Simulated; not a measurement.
Species: Ge29H35(F)1 nanodot, groups spread as far apart as possible (charge 0, multiplicity 1).

Method: PBE-D3(BJ)/def2-SVP. No frequencies were computed at this level.

Input:
```yaml
crystal:
  periodic: [false, false, false]
  atoms:
    - { symbol: Ge, position_ang: [-0.009709, -0.009709, 0.029081] }
    - { symbol: Ge, position_ang: [-1.465513, -1.4655, 1.530204] }
    - { symbol: Ge, position_ang: [-1.465962, 1.45798, -1.449674] }
    - { symbol: Ge, position_ang: [1.457962, -1.465975, -1.449679] }
    - { symbol: Ge, position_ang: [1.471344, 1.471326, 1.467863] }
    - { symbol: Ge, position_ang: [-2.845998, -2.845968, -0.081827] }
    - { symbol: Ge, position_ang: [-2.864305, -0.031128, -2.859977] }
    - { symbol: Ge, position_ang: [-2.854382, 0.061564, 2.911676] }
    - { symbol: Ge, position_ang: [-2.860978, 2.850356, 0.056371] }
    - { symbol: Ge, position_ang: [-0.031163, -2.8643, -2.859982] }
    - { symbol: Ge, position_ang: [0.06154, -2.854387, 2.911671] }
    - { symbol: Ge, position_ang: [0.037355, 2.85013, -2.849112] }
    - { symbol: Ge, position_ang: [-0.02922, 2.87573, 2.85756] }
    - { symbol: Ge, position_ang: [2.850326, -2.861008, 0.056361] }
    - { symbol: Ge, position_ang: [2.850125, 0.03733, -2.849117] }
    - { symbol: Ge, position_ang: [2.875735, -0.029255, 2.857555] }
    - { symbol: Ge, position_ang: [2.859719, 2.859689, -0.048549] }
    - { symbol: Ge, position_ang: [-4.308402, -1.525697, -1.594148] }
    - { symbol: Ge, position_ang: [-4.237666, 1.517908, 1.547663] }
    - { symbol: Ge, position_ang: [-1.525745, -4.308383, -1.594153] }
    - { symbol: Ge, position_ang: [-1.526236, -1.526213, -4.228043] }
    - { symbol: Ge, position_ang: [-1.513969, 1.571011, 4.264762] }
    - { symbol: Ge, position_ang: [-1.536132, 4.244659, 1.536387] }
    - { symbol: Ge, position_ang: [1.517866, -4.237684, 1.547653] }
    - { symbol: Ge, position_ang: [1.571003, -1.513993, 4.264756] }
    - { symbol: Ge, position_ang: [1.53511, 1.535101, -4.23406] }
    - { symbol: Ge, position_ang: [1.53389, 4.240953, -1.539621] }
    - { symbol: Ge, position_ang: [4.244646, -1.536179, 1.536377] }
    - { symbol: Ge, position_ang: [4.240967, 1.533849, -1.539626] }
    - { symbol: H, position_ang: [-3.72919, 0.833775, -3.789377] }
    - { symbol: H, position_ang: [-3.753565, -0.770219, 3.833799] }
    - { symbol: H, position_ang: [-3.768643, 3.749873, -0.796657] }
    - { symbol: H, position_ang: [0.833729, -3.729193, -3.789384] }
    - { symbol: H, position_ang: [-0.770251, -3.753563, 3.833794] }
    - { symbol: H, position_ang: [-0.823487, 3.74745, -3.751153] }
    - { symbol: H, position_ang: [0.830949, 3.789294, 3.744371] }
    - { symbol: H, position_ang: [3.749832, -3.768681, -0.79667] }
    - { symbol: H, position_ang: [3.747434, -0.823519, -3.751161] }
    - { symbol: H, position_ang: [3.789309, 0.830903, 3.744366] }
    - { symbol: H, position_ang: [3.763456, 3.763415, 0.803166] }
    - { symbol: H, position_ang: [-4.97776, -2.468174, -2.593007] }
    - { symbol: H, position_ang: [-5.517078, -0.840091, -0.969606] }
    - { symbol: H, position_ang: [-5.361058, 0.788418, 0.832982] }
    - { symbol: H, position_ang: [-5.004553, 2.461993, 2.462145] }
    - { symbol: H, position_ang: [-2.468231, -4.977729, -2.593012] }
    - { symbol: H, position_ang: [-0.840151, -5.517068, -0.969614] }
    - { symbol: H, position_ang: [-2.472632, -2.472597, -4.953059] }
    - { symbol: H, position_ang: [-0.834041, -0.834023, -5.386848] }
    - { symbol: H, position_ang: [-2.454551, 2.532664, 4.977321] }
    - { symbol: H, position_ang: [-0.816702, 0.896241, 5.432943] }
    - { symbol: H, position_ang: [-2.483653, 4.956752, 2.490672] }
    - { symbol: H, position_ang: [-0.861067, 5.412749, 0.839928] }
    - { symbol: H, position_ang: [0.788364, -5.361068, 0.832971] }
    - { symbol: H, position_ang: [2.461945, -5.004583, 2.462132] }
    - { symbol: H, position_ang: [0.896242, -0.816721, 5.43294] }
    - { symbol: H, position_ang: [2.532647, -2.454586, 4.977312] }
    - { symbol: H, position_ang: [0.863032, 0.863032, -5.417136] }
    - { symbol: H, position_ang: [2.494089, 2.494071, -4.925063] }
    - { symbol: H, position_ang: [0.855237, 5.414062, -0.856889] }
    - { symbol: H, position_ang: [2.482873, 4.943567, -2.50002] }
    - { symbol: H, position_ang: [4.95673, -2.483709, 2.490659] }
    - { symbol: H, position_ang: [5.412741, -0.861125, 0.839917] }
    - { symbol: H, position_ang: [5.414069, 0.855182, -0.856897] }
    - { symbol: H, position_ang: [4.943589, 2.482826, -2.500024] }
    - { symbol: F, position_ang: [-3.910764, -3.910725, 0.964688] }
basis:
  gaussian: { orbitals: def2-svp }
hamiltonian:
  xc: pbe
  dispersion: d3bj
relax:
  max_steps: 150
  f_tol: 0.02
scf:
  lower_state_search: "off"
```

Output:

```
Functional definition: PBE
these checks for a lower state are left out or cut short: stability, starts, cluster_reference, orbital_swaps, neighbouring_geometries, increment
12357 factors; their error is unknown
mean field evaluation 1: about -1641862.7388 eV, gradient 1.1e2 eV
mean field evaluation 2: about -1641806.0495 eV, gradient 2.1e2 eV
mean field evaluation 4: about -1641875.3418 eV, gradient 2.2e1 eV
mean field evaluation 8: about -1641876.9109 eV, gradient 2.1e0 eV
mean field evaluation 16: about -1641875.9189 eV, gradient 3.9e-2 eV
mean field evaluation 32: about -1641875.9189 eV, gradient 2.9e-6 eV
mean field -1641875.91887063 eV, -60337.8271150264 hartree, gradient 2.9e-6 eV, S^2 0.000000; 0 other end points of the search recorded, 0 dependent functions left out
reference -1641875.91898337 eV, -60337.8271191693 hartree; 486, 486 occupied and 631, 631 virtual orbitals, 12357 factors
WARN: the results are in doubt because the forces break the atoms' symmetry
relax step   1: F+E_penalty+E_count = -1641880.73034029 eV  Δ(F+E_penalty+E_count) = +0.000e0 eV  max|allowed force component| = 7.661e-1 eV/Å  Δτ_max = 0.0000 Å  (27 SCF iters, accepted)
these checks for a lower state are left out or cut short: stability, starts, cluster_reference, orbital_swaps, neighbouring_geometries, increment
12357 factors; their error is unknown
mean field -1641876.57122176 eV, -60337.8510884880 hartree, gradient 2.6e-6 eV, S^2 0.000000; 0 other end points of the search recorded, 0 dependent functions left out
reference -1641876.57133230 eV, -60337.8510925506 hartree; 486, 486 occupied and 631, 631 virtual orbitals, 12357 factors
relax step   2: F+E_penalty+E_count = -1641881.45971512 eV  Δ(F+E_penalty+E_count) = -7.294e-1 eV  max|allowed force component| = 3.574e-1 eV/Å  Δτ_max = 0.1924 Å  (23 SCF iters, accepted)
these checks for a lower state are left out or cut short: stability, starts, cluster_reference, orbital_swaps, neighbouring_geometries, increment
12357 factors; their error is unknown
mean field -1641876.64496329 eV, -60337.8537984393 hartree, gradient 2.8e-6 eV, S^2 0.000000; 0 other end points of the search recorded, 0 dependent functions left out
reference -1641876.64507415 eV, -60337.8538025135 hartree; 486, 486 occupied and 631, 631 virtual orbitals, 12357 factors
relax step   3: F+E_penalty+E_count = -1641881.52448429 eV  Δ(F+E_penalty+E_count) = -6.477e-2 eV  max|allowed force component| = 3.483e-1 eV/Å  Δτ_max = 0.1639 Å  (22 SCF iters, accepted)
these checks for a lower state are left out or cut short: stability, starts, cluster_reference, orbital_swaps, neighbouring_geometries, increment
12357 factors; their error is unknown
mean field -1641876.65044559 eV, -60337.8539999104 hartree, gradient 1.2e-6 eV, S^2 0.000000; 0 other end points of the search recorded, 0 dependent functions left out
reference -1641876.65055647 eV, -60337.8540039849 hartree; 486, 486 occupied and 631, 631 virtual orbitals, 12357 factors
relax step   4: F+E_penalty+E_count = -1641881.53552571 eV  Δ(F+E_penalty+E_count) = -1.104e-2 eV  max|allowed force component| = 2.347e-1 eV/Å  Δτ_max = 0.0814 Å  (22 SCF iters, accepted)
these checks for a lower state are left out or cut short: stability, starts, cluster_reference, orbital_swaps, neighbouring_geometries, increment
12357 factors; their error is unknown
mean field -1641876.65400388 eV, -60337.8541306749 hartree, gradient 2.1e-6 eV, S^2 0.000000; 0 other end points of the search recorded, 0 dependent functions left out
reference -1641876.65411471 eV, -60337.8541347478 hartree; 486, 486 occupied and 631, 631 virtual orbitals, 12357 factors
relax step   5: F+E_penalty+E_count = -1641881.54199872 eV  Δ(F+E_penalty+E_count) = -6.473e-3 eV  max|allowed force component| = 3.888e-2 eV/Å  Δτ_max = 0.0382 Å  (21 SCF iters, accepted)
these checks for a lower state are left out or cut short: stability, starts, cluster_reference, orbital_swaps, neighbouring_geometries, increment
12357 factors; their error is unknown
mean field evaluation 64: about -1641876.6541 eV, gradient 8.4e-5 eV
mean field -1641876.65412834 eV, -60337.8541352487 hartree, gradient 7.1e-7 eV, S^2 0.000000; 0 other end points of the search recorded, 0 dependent functions left out
reference -1641876.65423917 eV, -60337.8541393218 hartree; 486, 486 occupied and 631, 631 virtual orbitals, 12357 factors
relax step   6: F+E_penalty+E_count = -1641881.54273131 eV  Δ(F+E_penalty+E_count) = -7.326e-4 eV  max|allowed force component| = 4.323e-3 eV/Å  Δτ_max = 0.0232 Å  (22 SCF iters, accepted)
Total energy: -1641881.54284215 eV, -60338.0337921675 hartree
Atom 0 at     0.000523     0.000375     0.000651 Å, force     0.001760     0.001700    -0.000198 eV/Å
Atom 1 at    -1.410940    -1.411005     1.446774 Å, force     0.001693     0.001594    -0.002522 eV/Å
Atom 2 at    -1.422619     1.422199    -1.417715 Å, force     0.000641    -0.001215    -0.000212 eV/Å
Atom 3 at     1.422259    -1.422752    -1.417814 Å, force    -0.001213     0.000676    -0.000279 eV/Å
Atom 4 at     1.423718     1.423800     1.418103 Å, force    -0.000340    -0.000322    -0.000912 eV/Å
Atom 5 at    -2.797858    -2.798348    -0.043796 Å, force    -0.000209     0.000176    -0.004323 eV/Å
Atom 6 at    -2.833329    -0.003084    -2.844695 Å, force     0.001318    -0.002573     0.001073 eV/Å
Atom 7 at    -2.840174     0.015210     2.852153 Å, force    -0.001027     0.000559     0.001408 eV/Å
Atom 8 at    -2.842486     2.833226     0.014170 Å, force    -0.000605     0.000858    -0.000048 eV/Å
Atom 9 at    -0.002796    -2.833448    -2.845030 Å, force    -0.002476     0.001394     0.001095 eV/Å
Atom 10 at     0.015186    -2.839630     2.852767 Å, force     0.000649    -0.000956     0.001537 eV/Å
Atom 11 at     0.008604     2.836922    -2.834901 Å, force     0.001405    -0.000679    -0.000112 eV/Å
Atom 12 at    -0.007107     2.841095     2.833246 Å, force    -0.001867    -0.000792    -0.000133 eV/Å
Atom 13 at     2.832825    -2.842952     0.014287 Å, force     0.000796    -0.000576    -0.000046 eV/Å
Atom 14 at     2.836598     0.008463    -2.835436 Å, force    -0.000712     0.001324    -0.000076 eV/Å
Atom 15 at     2.841206    -0.006990     2.832953 Å, force    -0.000787    -0.001857    -0.000169 eV/Å
Atom 16 at     2.839053     2.838647    -0.014841 Å, force    -0.000199    -0.000150    -0.000486 eV/Å
Atom 17 at    -4.267198    -1.513026    -1.538521 Å, force     0.002341     0.000001     0.001041 eV/Å
Atom 18 at    -4.257499     1.512942     1.523017 Å, force    -0.001769     0.000885     0.001357 eV/Å
Atom 19 at    -1.512567    -4.267327    -1.538802 Å, force    -0.000054     0.001801     0.000929 eV/Å
Atom 20 at    -1.516393    -1.516472    -4.258577 Å, force    -0.002116    -0.002137    -0.001572 eV/Å
Atom 21 at    -1.516740     1.531233     4.256436 Å, force    -0.001068    -0.001489     0.000136 eV/Å
Atom 22 at    -1.524998     4.253101     1.520509 Å, force     0.001049    -0.000280    -0.001660 eV/Å
Atom 23 at     1.512453    -4.257403     1.523697 Å, force     0.000744    -0.001465     0.001416 eV/Å
Atom 24 at     1.531492    -1.516155     4.256624 Å, force    -0.001388    -0.001083     0.000152 eV/Å
Atom 25 at     1.523846     1.524241    -4.250093 Å, force    -0.001086    -0.001065     0.001405 eV/Å
Atom 26 at     1.521758     4.255673    -1.523935 Å, force     0.000326    -0.000427     0.000526 eV/Å
Atom 27 at     4.252965    -1.525040     1.520124 Å, force    -0.000287     0.001039    -0.001620 eV/Å
Atom 28 at     4.255619     1.521298    -1.524387 Å, force    -0.000389     0.000304     0.000549 eV/Å
Atom 29 at    -3.729216     0.907766    -3.743261 Å, force    -0.000242     0.000659    -0.000887 eV/Å
Atom 30 at    -3.726895    -0.899562     3.752904 Å, force     0.000132    -0.001975    -0.001352 eV/Å
Atom 31 at    -3.739178     3.726313    -0.901591 Å, force    -0.000272    -0.000211    -0.001018 eV/Å
Atom 32 at     0.908113    -3.729067    -3.743785 Å, force     0.000642    -0.000236    -0.000888 eV/Å
Atom 33 at    -0.899504    -3.726256     3.753699 Å, force    -0.001992     0.000157    -0.001353 eV/Å
Atom 34 at    -0.908028     3.729370    -3.731204 Å, force    -0.000097     0.000473    -0.000330 eV/Å
Atom 35 at     0.909726     3.740095     3.722979 Å, force    -0.000159    -0.000131     0.000280 eV/Å
Atom 36 at     3.725818    -3.739979    -0.901239 Å, force    -0.000215    -0.000294    -0.000967 eV/Å
Atom 37 at     3.728663    -0.908192    -3.732085 Å, force     0.000471    -0.000058    -0.000340 eV/Å
Atom 38 at     3.740518     0.909732     3.722483 Å, force    -0.000110    -0.000135     0.000273 eV/Å
Atom 39 at     3.734338     3.733664     0.900211 Å, force     0.000565     0.000553     0.000845 eV/Å
Atom 40 at    -4.927470    -2.518538    -2.529711 Å, force    -0.002072     0.001305     0.000586 eV/Å
Atom 41 at    -5.391711    -0.764157    -0.776873 Å, force    -0.003837     0.003109     0.001229 eV/Å
Atom 42 at    -5.374900     0.747285     0.763871 Å, force     0.002752     0.001226     0.000041 eV/Å
Atom 43 at    -4.944194     2.506431     2.509920 Å, force     0.003898     0.000826     0.000112 eV/Å
Atom 44 at    -2.518118    -4.927828    -2.529798 Å, force     0.001425    -0.002021     0.000369 eV/Å
Atom 45 at    -0.763331    -5.391824    -0.777495 Å, force     0.003131    -0.003749     0.001109 eV/Å
Atom 46 at    -2.509209    -2.509095    -4.937879 Å, force    -0.000116    -0.000132     0.001389 eV/Å
Atom 47 at    -0.757143    -0.756629    -5.379524 Å, force    -0.000038    -0.000012     0.002942 eV/Å
Atom 48 at    -2.506880     2.531187     4.929134 Å, force    -0.000651    -0.000158     0.000199 eV/Å
Atom 49 at    -0.759631     0.777996     5.383652 Å, force    -0.000084    -0.000763     0.000864 eV/Å
Atom 50 at    -2.518596     4.924839     2.517680 Å, force     0.000149    -0.000085     0.000190 eV/Å
Atom 51 at    -0.775639     5.381147     0.760662 Å, force    -0.000571     0.000905    -0.000567 eV/Å
Atom 52 at     0.746447    -5.374890     0.764996 Å, force     0.001150     0.002725     0.000060 eV/Å
Atom 53 at     2.506248    -4.944112     2.510292 Å, force     0.000816     0.003635     0.000039 eV/Å
Atom 54 at     0.778279    -0.758767     5.383636 Å, force    -0.000740    -0.000002     0.000824 eV/Å
Atom 55 at     2.531368    -2.506254     4.929517 Å, force    -0.000181    -0.000659     0.000198 eV/Å
Atom 56 at     0.773939     0.774867    -5.384651 Å, force     0.000064     0.000085    -0.001510 eV/Å
Atom 57 at     2.522244     2.522564    -4.913081 Å, force    -0.000227    -0.000206    -0.000976 eV/Å
Atom 58 at     0.769587     5.384761    -0.768501 Å, force    -0.000076    -0.000557     0.000647 eV/Å
Atom 59 at     2.513893     4.925681    -2.523708 Å, force     0.000141    -0.000190     0.000209 eV/Å
Atom 60 at     4.925037    -2.518222     2.517480 Å, force    -0.000064     0.000189     0.000200 eV/Å
Atom 61 at     5.380610    -0.775534     0.759778 Å, force     0.000882    -0.000563    -0.000552 eV/Å
Atom 62 at     5.384645     0.768554    -0.769395 Å, force    -0.000566    -0.000071     0.000626 eV/Å
Atom 63 at     4.925655     2.513439    -2.524125 Å, force    -0.000172     0.000113     0.000200 eV/Å
Atom 64 at    -3.819790    -3.820476     1.006943 Å, force     0.001137     0.001000    -0.000944 eV/Å
Dipole moment:     0.273719     0.273808    -0.148378 e Å
Checks for a lower state left out: stability, starts, cluster_reference, orbital_swaps, neighbouring_geometries, increment
```

Cost: roughly 40 core-minutes.
